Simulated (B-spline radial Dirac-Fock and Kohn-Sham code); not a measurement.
Fm⁴⁺: N7-O45O45 lines in intermediate coupling

System: the Fm⁴⁺ ion, [Rn] 5f10.

Input file task.json (cfg lists n, l and occupation; rrms is the nuclear radius in fm):

```json
{"items": [{
  "Z": 100,
  "q": 4,
  "cfg": [[1, 0, 2], [2, 0, 2], [2, 1, 6], [3, 0, 2], [3, 1, 6], [3, 2, 10], [4, 0, 2], [4, 1, 6], [4, 2, 10], [4, 3, 14], [5, 0, 2], [5, 1, 6], [5, 2, 10], [5, 3, 10], [6, 0, 2], [6, 1, 6]],
  "A": 257,
  "rrms": 5.8852,
  "do": ["binding", "quiet", "double"]
}]}
```

Launch: `python xray_run.py task.json out`

Model: Dirac-Fock (average of configuration) total-energy differences with a finite nucleus, the Breit interaction including its frequency dependence, and self-energy and vacuum-polarisation corrections. Program: an atomic code on a B-spline grid. The two-hole levels come from diagonalising the Coulomb interaction among the jj configurations; intensities are independent-particle Coulomb rates. Kinetic energies are from the vacuum level. Electron correlation is not included. Open outer shells are spectators and are not coupled to the holes.

```tsv
kinetic energy (eV)	J	leading jj holes (weight)	leading LS term (weight)
184.3	0	O4O4 (0.98)	¹S0 (0.54)
190.5	2	O4O4 (0.99)	³F2 (0.58)
202.4	4	O4O5 (0.99)	¹G4 (0.88)
202.9	1	O4O5 (1.00)	³P1 (1.00)
203.9	2	O4O5 (0.99)	³P2 (0.51)
206.2	3	O4O5 (1.00)	³F3 (1.00)
213.3	0	O5O5 (0.98)	³P0 (0.54)
218.0	2	O5O5 (1.00)	¹D2 (0.49)
220.2	4	O5O5 (0.99)	³F4 (0.88)
```

The intensity is shared as follows: 202.4 eV 50.8 %, 220.2 eV 21.9 %, 218.0 eV 9.0 %, 206.2 eV 7.0 %, 203.9 eV 4.8 %, 190.5 eV 3.0 %, 184.3 eV 2.9 %, 213.3 eV 0.6 %, 202.9 eV 0.0 %.

The strongest line, by its leading LS label ¹G4, lies at 202.4 eV. The mean weight of the leading component is 0.99 in jj and 0.71 in LS coupling, so jj labels describe these levels better.

Run: 110 s of CPU time on 1 thread of Neoverse-N1 (shared host), peak memory 0.66 GiB.

Values without a named source are computed, but for edge energies of neutral atoms, which are taken from tables.
